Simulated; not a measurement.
Two isomers of CH7GaSSi: A = `[CH3][Ga]([SiH3])[SH]`, B = `[SiH3][CH](S)[GaH2]`.

Computed with an electronic-structure code on PBE0-D4/def2-TZVP structures; ΔE is electronic, products minus reactants. CCSD(T)/CBS adds triple-zeta CCSD(T) − MP2 to the extrapolated MP2 energy (def2 sets, frozen cores). DFT in def2-TZVPP. B3LYP here is the variant with VWN-RPA as its local correlation; programs differ in this. For Ga outer-core shells are correlated without core-valence functions, which leaves a few kJ/mol of doubt a bond. Scalar relativity is left out up to krypton. Each species was taken in one conformer, which may not be the lowest. Close contacts that the SMILES don't draw, and that count in the energies: Ga···S 2.58 Å in `[SiH3][CH](S)[GaH2]`.

Question: Which is lower in electronic energy at CCSD(T)/CBS, and by how much? (An estimate is asked.)

Answer: Computed: A, by 39.5 kcal/mol.

Question: Give E(B) − E(A) in kcal/mol with ωB97M-V, HF/def2-TZVPP, PBE0-D4, PBE-D4, B3LYP, r2SCAN-D4, CCSD(T)/def2-TZVPP. (An estimate is asked.)

Answer: The calculation gave: ωB97M-V 38.8, HF/def2-TZVPP 44.0, PBE0-D4 41.0, PBE-D4 40.6, B3LYP 43.4, r2SCAN-D4 40.4, CCSD(T)/def2-TZVPP 40.0. None reverses the order clearly.

Largest T1 diagnostic: 0.013.

In def2-TZVPP, CCSD(T) changes the Hartree–Fock value by −4.0 kcal/mol (the triples alone add −0.9 kcal/mol) and MP2 changes it by −5.0 kcal/mol. The D4 term adds −2.2 kcal/mol with B3LYP and −1.0 kcal/mol with PBE0; it sums over pairs of atoms, weighted by their polarisabilities, and B3LYP, whose exchange is more repulsive, gets the larger term.

Wall times of runs on species here (11 atoms): PBE-D4/def2-TZVPP single point (2 runs), 1.6 to 2.8 s each; PBE0-D4/def2-TZVPP single point (2 runs), 2.4 to 3.3 s each; B97M-V/def2-TZVPP single point, 5 s; wB97M-V/def2-TZVPP single point (2 runs), 7.5 to 12 s each; CCSD(T)/def2-TZVPP single point (2 runs), 45 s to 2.3 min each; PBE0-D4/def2-TZVP vibrational analysis, 1.7 min. They ran on 4 threads of Arm Neoverse V2 or Intel Xeon 6975P-C. The hosts were shared, so the times are rough. The program was a development build.
